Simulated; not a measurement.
Reactions of C$_{4}$H$_{10}$S, SMILES `CC(C)(C)S`.

Isolated molecules relaxed with PBE0-D4/def2-TZVP; ΔE leaves out vibrations. CBS: MP2 limit from def2 TZ/QZ plus the TZ coupled-cluster correction, frozen cores. This one scheme is used for every species. For Se outer-core shells are correlated without core-valence functions, which leaves a few kJ/mol of doubt a bond. Scalar relativity is left out up to krypton. One conformer a species, not always the lowest.

```
                                                 reaction  CCSD(T)/CBS(def2) (kcal/mol)
            `CC(C)(C)S` + `NB(N)O` → `COB(N)N` + `CC(C)S`                          15.3
    `CC(C)(C)S` + `C[SeH]` → dimethyl selenide + `CC(C)S`                           2.2
      `CC(C)(C)S` + `CSS[SiH3]` → `C[SiH2]SSC` + `CC(C)S`                          -9.2
          `CC(C)(C)S` + `CC(C)N` → `CC(C)NC(C)(C)C` + H₂S                           6.2
`CC(C)(C)S` + `CN[SiH](O)O` → `CN(C)[SiH](O)O` + `CC(C)S`                             ?
```

(1) Fill in the missing values. (Best estimate.)

Largest T1 diagnostic: 0.012, for `CSS[SiH3]`.

Results:

(1) Computed: `CC(C)(C)S` + `CN[SiH](O)O` → `CN(C)[SiH](O)O` + `CC(C)S`: +9.4 kcal/mol.

Wall times of runs on species here: PBE0-D4/def2-TZVP vibrational analysis (10 runs), 2.9 s to 5.1 min each. They ran on 2 to 4 threads of various AMD EPYC, Arm Neoverse and Intel Xeon processors (where recorded), plus one NVIDIA H100 GPU for one of the runs. Some shared hosts and GPUs; development build.
